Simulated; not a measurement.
Trial structure: [HfCl3(OH)]+ (intended: bonds Hf1–Cl2, Hf1–Cl3, Hf1–Cl4, Hf1–O5, O5–H6), flat 2D drawing taken as the geometry.

```xyz
6

Hf     0.4479     0.0982     0.0000
Cl     2.3017     1.1685     0.0000
Cl     1.5182    -1.7557     0.0000
Cl    -0.6224     1.9521     0.0000
O     -1.4060    -0.9721     0.0000
H     -2.2394    -0.4909     0.0000
```
Charge +1, spin multiplicity 2.

Problem. Does this structure survive relaxation with B3LYP (VWN5)/def2-TZVP with def2 ECPs, unrestricted as run, and what comes out?

Solution. After 15 energy evaluations the energy has fallen by 282.7 kJ/mol and the intended bonds are there. The end point (Cs): saddle of order 1 or more (94i, 36i cm⁻¹; values under 40i may be noise). The lowest imaginary mode moves mainly H6, O5. The symmetry of the start probably held the run here.
Displaced along the imaginary mode, the structure relaxes by a further 93.2 kJ/mol and now the bonds are those of the previous point (now against before: Cl–Hf 2.30/2.44 against 2.31/2.50/2.52 Å; sorted bond angles differing by up to 45°, as the flat ion folds into a distorted tetrahedron). The end point (Cs): minimum.

Final geometry:
Bond lengths (Å): Hf1–Cl2 2.440, Hf1–Cl3 2.302, Hf1–Cl4 2.440, Hf1–O5 1.866, O5–H6 0.963; angles (°): Cl2–Hf1–Cl3 116.5, Cl2–Hf1–Cl4 71.3, Cl2–Hf1–O5 115.3, Cl3–Hf1–Cl4 116.5, Cl3–Hf1–O5 114.9, Cl4–Hf1–O5 115.3, Hf1–O5–H6 174.0.

At the end point <S²> = 0.76. Spin–orbit coupling is left out, which matters for heavy atoms. The multiplicity was held at 2; other spin states were not compared, and one may lie lower. Bonds are judged by distance (1.2 times the sum of covalent radii, 1.32 for bridging hydrogen, 1.5 where pieces are held stiffly; atoms across a flat four-ring of two O, N, S or halogen bridges, and doubly bridged s-block atoms, are not joined).
